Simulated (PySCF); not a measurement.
Ga(Br)2(OH) (Br₂GaHO), SMILES [OH][Ga]([Br])[Br]. Atoms are numbered in the order given.

```xyz
5

Ga     0.5588     0.0066     0.0000
Br    -0.5640    -1.9701     0.0000
Br    -0.5406     1.9792     0.0000
O      2.3258     0.0392     0.0000
H      2.7293    -0.8365     0.0000
```

Geometry optimised at PBE0-D3(BJ)/def2-SVP. The structure was generated by enumeration; whether it is a known compound was not checked. Other conformers were not sampled.

Computed with PySCF with PBE/def2-TZVP.

ESP charges are fitted to the potential on shells at 1.4 to 2.0 van der Waals radii. Atomic charges (e):

| atom | ESP fit | IAO | Löwdin | meta-Löwdin | Mulliken |
|---|---|---|---|---|---|
| Ga1 | 0.49 | 0.73 | -0.48 | 0.71 | [?] |
| Br2 | -0.18 | -0.21 | 0.21 | -0.21 | [?] |
| Br3 | -0.13 | -0.18 | 0.24 | -0.19 | [?] |
| O4 | -0.54 | -0.71 | -0.15 | -0.65 | [?] |
| H5 | 0.36 | 0.37 | 0.18 | 0.35 | [?] |

Q: Fill in the missing entries. (The exact figures need the calculation; the answer reports its results.)

A: 
- Ga1, Mulliken: 0.54
- Br2, Mulliken: -0.21
- Br3, Mulliken: -0.19
- O4, Mulliken: -0.45
- H5, Mulliken: 0.31
